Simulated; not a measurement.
# Nudged elastic band run: C3H7B

input.yaml

```yaml
crystal:
  periodic: [false, false, false]
  atoms:
    - { symbol: C, position_ang: [-1.826348, 0.39852, 0.978309] }
    - { symbol: C, position_ang: [-0.946245, -0.110364, 0.09434] }
    - { symbol: B, position_ang: [0.563557, 0.242867, 0.148357] }
    - { symbol: C, position_ang: [1.595214, -0.368782, -0.8635] }
    - { symbol: H, position_ang: [-2.895933, 0.156858, 0.962198] }
    - { symbol: H, position_ang: [-1.497083, 1.088084, 1.763816] }
    - { symbol: H, position_ang: [-1.33622, -0.797229, -0.670747] }
    - { symbol: H, position_ang: [0.91727, 1.007899, 1.022543] }
    - { symbol: H, position_ang: [1.270772, -0.184229, -1.905054] }
    - { symbol: H, position_ang: [2.631498, -0.019163, -0.751532] }
    - { symbol: H, position_ang: [1.588919, -1.47146, -0.75823] }
basis:
  gaussian: { orbitals: def2-SVP }
hamiltonian:
  xc: b3lyp
  dispersion: d4
neb:
  order_check: false
  images: 5
  f_tol: 0.03
  max_iterations: 43
  final_atoms:
    - { symbol: C, position_ang: [-1.55838627, -0.36439192, 0.76114997] }
    - { symbol: C, position_ang: [-0.94981455, 0.74322666, 0.29613357] }
    - { symbol: B, position_ang: [0.47418511, 0.7467679, -0.33185358] }
    - { symbol: C, position_ang: [1.37553864, -0.52238289, -0.51821919] }
    - { symbol: H, position_ang: [-2.56210636, -0.34760191, 1.20183939] }
    - { symbol: H, position_ang: [-1.07221733, -1.34544841, 0.72035418] }
    - { symbol: H, position_ang: [-1.5057096, 1.6868165, 0.37509034] }
    - { symbol: H, position_ang: [0.92377491, 1.80920755, -0.70955895] }
    - { symbol: H, position_ang: [1.62747344, -0.62886187, -1.59047028] }
    - { symbol: H, position_ang: [2.3492911, -0.35517884, -0.02068797] }
    - { symbol: H, position_ang: [0.96337191, -1.47915178, -0.16327748] }
  initial_path:
    images:
      - { positions_ang: [[-1.826348, 0.39852, 0.978309], [-0.946245, -0.110364, 0.09434], [0.563557, 0.242867, 0.148357], [1.595214, -0.368782, -0.8635], [-2.895933, 0.156858, 0.962198], [-1.497083, 1.088084, 1.763816], [-1.33622, -0.797229, -0.670747], [0.91727, 1.007899, 1.022543], [1.270772, -0.184229, -1.905054], [2.631498, -0.019163, -0.751532], [1.588919, -1.47146, -0.75823]] }
      - { positions_ang: [[-1.79585942, 0.4440085, 0.83607977], [-0.92110299, -0.21603016, 0.2547376], [0.58811422, 0.11916188, 0.25718329], [1.55285441, -0.2882038, -0.8913552], [-2.87415613, 0.20007078, 0.82847365], [-1.49349376, 1.25714493, 1.29810481], [-1.27900389, -1.01420097, -0.21413123], [1.05769396, 0.70568897, 1.16535851], [1.16454755, 0.08641931, -1.78435961], [2.58111356, 0.01172537, -0.76123617], [1.4846935, -1.3627838, -0.96835541]] }
      - { positions_ang: [[-1.76537084, 0.48949699, 0.69385054], [-0.89596098, -0.32169632, 0.41513521], [0.61267143, -0.00454325, 0.36600957], [1.51049481, -0.2076256, -0.9192104], [-2.85237926, 0.24328356, 0.69474931], [-1.48990453, 1.42620586, 0.83239362], [-1.22178779, -1.23117295, 0.24248454], [1.19811791, 0.40347893, 1.30817402], [1.0583231, 0.35706762, -1.66366522], [2.53072912, 0.04261374, -0.77094035], [1.38046801, -1.2541076, -1.17848083]] }
      - { positions_ang: [[-1.73488226, 0.53498549, 0.55162131], [-0.87081896, -0.42736247, 0.57553281], [0.63722865, -0.12824837, 0.47483586], [1.46813522, -0.12704739, -0.94706561], [-2.83060239, 0.28649634, 0.56102496], [-1.48631529, 1.5952668, 0.36668242], [-1.16457168, -1.44814492, 0.6991003], [1.33854187, 0.1012689, 1.45098953], [0.95209866, 0.62771592, -1.54297083], [2.48034468, 0.07350211, -0.78064452], [1.27624251, -1.1454314, -1.38860624]] }
      - { positions_ang: [[-1.67605026, 0.23519302, 0.6214642], [-0.89715083, -0.0371661, 0.48239973], [0.5828808, 0.16342372, 0.20593938], [1.43726969, -0.25882589, -0.8041168], [-2.74110372, 0.07513026, 0.77462977], [-1.34828263, 0.61502839, 0.48457301], [-1.27828432, -0.40315778, 0.59109698], [1.20028622, 0.67058178, 0.73080671], [1.17722358, 0.20885666, -1.55880398], [2.43666015, -0.06939154, -0.52732567], [1.17195231, -1.25667153, -0.98016332]] }
      - { positions_ang: [[-1.61721826, -0.06459945, 0.69130708], [-0.92348269, 0.35303028, 0.38926665], [0.52853296, 0.45509581, -0.0629571], [1.40640416, -0.39060439, -0.66116799], [-2.65160504, -0.13623583, 0.98823458], [-1.21024998, -0.36521001, 0.6024636], [-1.39199696, 0.64182936, 0.48309366], [1.06203056, 1.23989467, 0.01062388], [1.40234851, -0.2100026, -1.57463713], [2.39297563, -0.21228519, -0.27400682], [1.06766211, -1.36791165, -0.5717204]] }
      - { positions_ang: [[-1.55838627, -0.36439192, 0.76114997], [-0.94981455, 0.74322666, 0.29613357], [0.47418511, 0.7467679, -0.33185358], [1.37553864, -0.52238289, -0.51821919], [-2.56210636, -0.34760191, 1.20183939], [-1.07221733, -1.34544841, 0.72035418], [-1.5057096, 1.6868165, 0.37509034], [0.92377491, 1.80920755, -0.70955895], [1.62747344, -0.62886187, -1.59047028], [2.3492911, -0.35517884, -0.02068797], [0.96337191, -1.47915178, -0.16327748]] }
```

Run as:

```bash
$ dft run input.yaml --threads 1 --pin off --max-ram 2048MiB --backend cpu --events-out ev --progress --plain --runs-dir out
```

Output, in part (warnings, iteration lines):

```
NEB end point (image 0): max|allowed force component| = 1.468e-2 eV/Å (the criterion of neb.relax_end_points is 1.000e-2)
NEB end point (image 6): max|allowed force component| = 9.076e-3 eV/Å (the criterion of neb.relax_end_points is 1.000e-2)
NEB iter   1: max|band force component| = 2.206e2 eV/Å  barrier→ = 80.7876 eV  barrier← = 80.7687 eV  Δτ_max = 0.2000 Å  (175 SCF iters)
NEB iter   2: max|band force component| = 1.620e2 eV/Å  barrier→ = 52.9158 eV  barrier← = 52.8969 eV  Δτ_max = 0.1975 Å  (153 SCF iters)
NEB iter   3: max|band force component| = 6.483e1 eV/Å  barrier→ = 29.1391 eV  barrier← = 29.1203 eV  Δτ_max = 0.1976 Å  (153 SCF iters)
NEB iter   4: max|band force component| = 4.122e1 eV/Å  barrier→ = 21.9429 eV  barrier← = 21.9240 eV  Δτ_max = 0.1991 Å  (146 SCF iters)
NEB iter   5: max|band force component| = 1.940e1 eV/Å  barrier→ = 15.7797 eV  barrier← = 15.7608 eV  Δτ_max = 0.1966 Å  (143 SCF iters)
NEB iter   6: max|band force component| = 1.501e1 eV/Å  barrier→ = 13.7323 eV  barrier← = 13.7134 eV  Δτ_max = 0.1963 Å  (142 SCF iters)
NEB iter   7: max|band force component| = 5.630e0 eV/Å  barrier→ = 9.1712 eV  barrier← = 9.1524 eV  Δτ_max = 0.0990 Å  (145 SCF iters)
NEB iter   8: max|band force component| = 4.909e0 eV/Å  barrier→ = 8.3412 eV  barrier← = 8.3223 eV  Δτ_max = 0.1001 Å  (138 SCF iters)
NEB iter   9: max|band force component| = 5.254e0 eV/Å  barrier→ = 7.3121 eV  barrier← = 7.2932 eV  Δτ_max = 0.0985 Å  (142 SCF iters)
NEB iter  10: max|band force component| = 5.724e0 eV/Å  barrier→ = 6.6651 eV  barrier← = 6.6462 eV  Δτ_max = 0.1001 Å  (138 SCF iters)
NEB iter  11: max|band force component| = 4.636e0 eV/Å  barrier→ = 6.1266 eV  barrier← = 6.1077 eV  Δτ_max = 0.0987 Å  (141 SCF iters)
NEB iter  12: max|band force component| = 3.293e0 eV/Å  barrier→ = 5.3331 eV  barrier← = 5.3142 eV  Δτ_max = 0.1981 Å  (132 SCF iters)
NEB iter  13: max|band force component| = 3.216e0 eV/Å  barrier→ = 3.9142 eV  barrier← = 3.8953 eV  Δτ_max = 0.1999 Å  (133 SCF iters)
NEB iter  14: max|band force component| = 3.629e0 eV/Å  barrier→ = 3.0562 eV  barrier← = 3.0374 eV  Δτ_max = 0.2000 Å  (136 SCF iters)
NEB iter  15: max|band force component| = 2.786e0 eV/Å  barrier→ = 2.9562 eV  barrier← = 2.9373 eV  Δτ_max = 0.1960 Å  (136 SCF iters)
NEB iter  16: max|band force component| = 2.005e0 eV/Å  barrier→ = 3.0498 eV  barrier← = 3.0310 eV  Δτ_max = 0.1971 Å  (135 SCF iters)
NEB iter  17: max|band force component| = 1.680e0 eV/Å  barrier→ = 2.8815 eV  barrier← = 2.8627 eV  Δτ_max = 0.1984 Å  (131 SCF iters)
NEB iter  18: max|band force component| = 2.190e0 eV/Å  barrier→ = 3.0202 eV  barrier← = 3.0013 eV  Δτ_max = 0.1972 Å  (133 SCF iters)
NEB iter  19: max|band force component| = 1.919e0 eV/Å  barrier→ = 2.9259 eV  barrier← = 2.9070 eV  Δτ_max = 0.1999 Å  (131 SCF iters)
NEB iter  20: max|band force component| = 1.439e0 eV/Å  barrier→ = 2.6663 eV  barrier← = 2.6474 eV  Δτ_max = 0.1994 Å  (138 SCF iters)
NEB iter  21: max|band force component| = 1.670e0 eV/Å  barrier→ = 2.5613 eV  barrier← = 2.5424 eV  Δτ_max = 0.1985 Å  (134 SCF iters)
NEB iter  22: max|band force component| = 1.890e0 eV/Å  barrier→ = 2.5499 eV  barrier← = 2.5310 eV  Δτ_max = 0.1999 Å  (135 SCF iters)
NEB iter  23: max|band force component| = 2.137e0 eV/Å  barrier→ = 2.6277 eV  barrier← = 2.6088 eV  Δτ_max = 0.1995 Å  (138 SCF iters)
NEB iter  24: max|band force component| = 2.131e0 eV/Å  barrier→ = 2.7467 eV  barrier← = 2.7279 eV  Δτ_max = 0.1989 Å  (132 SCF iters)
NEB iter  25: max|band force component| = 2.073e0 eV/Å  barrier→ = 2.7576 eV  barrier← = 2.7387 eV  Δτ_max = 0.1962 Å  (133 SCF iters)
NEB iter  26: max|band force component| = 1.694e0 eV/Å  barrier→ = 2.6941 eV  barrier← = 2.6752 eV  Δτ_max = 0.1970 Å  (133 SCF iters)
NEB iter  27: max|band force component| = 1.584e0 eV/Å  barrier→ = 2.5991 eV  barrier← = 2.5802 eV  Δτ_max = 0.1983 Å  (134 SCF iters)
NEB iter  28: max|band force component| = 1.554e0 eV/Å  barrier→ = 2.5586 eV  barrier← = 2.5397 eV  Δτ_max = 0.1993 Å  (134 SCF iters)
NEB iter  29: max|band force component| = 1.387e0 eV/Å  barrier→ = 2.5731 eV  barrier← = 2.5542 eV  Δτ_max = 0.2000 Å  (130 SCF iters)
NEB iter  30: max|band force component| = 1.429e0 eV/Å  barrier→ = 2.6683 eV  barrier← = 2.6494 eV  Δτ_max = 0.1993 Å  (132 SCF iters)
NEB iter  31: max|band force component| = 1.365e0 eV/Å  barrier→ = 2.8778 eV  barrier← = 2.8589 eV  Δτ_max = 0.1954 Å  (129 SCF iters)
NEB iter  32: max|band force component| = 1.257e0 eV/Å  barrier→ = 3.0157 eV  barrier← = 2.9968 eV  Δτ_max = 0.2000 Å  (129 SCF iters)
NEB iter  33: max|band force component| = 1.161e0 eV/Å  barrier→ = 3.0513 eV  barrier← = 3.0325 eV  Δτ_max = 0.1973 Å  (135 SCF iters)
NEB iter  34: max|band force component| = 1.286e0 eV/Å  barrier→ = 3.1948 eV  barrier← = 3.1759 eV  Δτ_max = 0.1965 Å  (131 SCF iters)
NEB iter  35: max|band force component| = 2.057e0 eV/Å  barrier→ = 3.6687 eV  barrier← = 3.6498 eV  Δτ_max = 0.1007 Å  (130 SCF iters)
NEB iter  36: max|band force component| = 1.855e0 eV/Å  barrier→ = 3.6526 eV  barrier← = 3.6337 eV  Δτ_max = 0.1001 Å  (127 SCF iters)
NEB iter  37: max|band force component| = 1.816e0 eV/Å  barrier→ = 3.2814 eV  barrier← = 3.2626 eV  Δτ_max = 0.1004 Å  (130 SCF iters)
NEB iter  38: max|band force component| = 2.043e0 eV/Å  barrier→ = 3.1407 eV  barrier← = 3.1218 eV  Δτ_max = 0.1028 Å  (126 SCF iters)
NEB iter  39: max|band force component| = 2.081e0 eV/Å  barrier→ = 2.9217 eV  barrier← = 2.9028 eV  Δτ_max = 0.1023 Å  (121 SCF iters)
NEB iter  40: max|band force component| = 3.544e0 eV/Å  barrier→ = 2.6270 eV  barrier← = 2.6082 eV  Δτ_max = 0.0500 Å  (123 SCF iters)
NEB iter  41: max|band force component| = 2.303e0 eV/Å  barrier→ = 2.4160 eV  barrier← = 2.3971 eV  Δτ_max = 0.1000 Å  (126 SCF iters)
NEB iter  42: max|band force component| = 2.100e0 eV/Å  barrier→ = 2.0249 eV  barrier← = 2.0060 eV  Δτ_max = 0.1998 Å  (127 SCF iters)
NEB iter  43: max|band force component| = 1.834e0 eV/Å  barrier→ = 1.5143 eV  barrier← = 1.4954 eV  Δτ_max = 0.2000 Å  (139 SCF iters)
Error: NEB band did not converge after 43 iterations: max|band force component| = 1.83e0 eV/Å (threshold 3.0e-2); raise `neb.max_iterations` in a new run, which can start from the last band evaluated (`neb.initial_path`, with `crystal.atoms` and `neb.final_atoms` set to its first and last images), …
```

The run ended unconverged. The band didn't meet its force threshold, so its energies are provisional: the largest band force was still 1.83 eV/Å, and over the last iterations the top moved between 1.51 and 2.42 eV. Neighbouring images lie up to 3.7 Å apart, so the band is torn or far too coarse.

Final band (atoms are numbered from 1 in the order of the input):

```
image  path coordinate (Å)  energy (eV)  dihedral H7–C2–B3–H8 (°)
    0                 0.00         0.00                      -180
    1                 3.66         0.27                       -89
    2                 7.31         0.04                        -8
    3                10.95         1.48                       115
    4                14.31         1.51                         7
    5                17.45         0.04                         8
    6                20.58         0.02                         0
```

Time of the run: 22 min on 1 CPU thread of a shared host.
